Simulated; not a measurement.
The gradient vanishes at this geometry of NbO2F (point group C2v).

```xyz
4

Nb     0.0049     0.0000     0.0000
O     -0.9664     0.0000     1.4058
O     -0.9664     0.0000    -1.4058
F      1.9277     0.0000     0.0000
```
Charge 0, spin multiplicity 1.

Task: A frequency calculation with PBE0-D3(BJ)/def2-TZVP with def2 ECPs, restricted follows. What does it show?

Result: First-order saddle, 147i cm⁻¹. Harmonic wavenumbers (cm⁻¹): 147i, 200, 327, 653, 993, 1031. The lowest imaginary mode moves mainly O2, O3, F4, Nb1. Stepping along it and relaxing lowers the energy by 3.95 kcal/mol: the bonds are kept, in a shape that is pyramidal, angles summing to 335° (that point against this one: sorted bond angles differing by up to 11°), and the point group is then Cs (minimum). The finite-difference Hessian keeps the D3 coordination weights fixed.
